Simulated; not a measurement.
The gradient vanishes at this geometry of H6O3Si3 (drawn as O1[SiH2]O[SiH2]O[SiH2]1) (point group D3h).

```xyz
12

Si     1.8532    -0.0001     0.0000
O      0.7127    -1.2347     0.0000
Si    -0.9267    -1.6048     0.0000
O     -1.4257     0.0001     0.0000
Si    -0.9265     1.6050     0.0000
O      0.7130     1.2346     0.0000
H      2.8909     1.0985     0.0000
H      2.8907    -1.0990     0.0000
H     -0.4941    -3.0529     0.0000
H     -2.3971    -1.9539     0.0000
H     -2.3968     1.9544     0.0000
H     -0.4936     3.0530     0.0000
```
Charge 0, spin multiplicity 1.

Task: Is this stationary point a minimum or a saddle point for B3LYP (VWN5)-D3(BJ)/def2-TZVP, restricted? Give the evidence from the Hessian.

Result: Saddle of order 3, 863i, 863i, 794i cm⁻¹. Harmonic wavenumbers (cm⁻¹): 863i, 863i, 794i, 65, 65, 190, 376, 376, 518, 518, 570, 632, 635, 783, 786, 786, 951, 951, 1024, 1024, 1041, 1309, 1310, 1310, 2002, 2009, 2009, 2064, 2064, 2077. The lowest imaginary mode moves mainly H7, H8, H12, H9, H11. Stepping along it and relaxing lowers the energy by 8.08 eV: the bonds are kept (that point against this one: sorted bond angles differing by up to 70°), and the point group is then D3h (minimum). The finite-difference Hessian keeps the D3 coordination weights fixed.
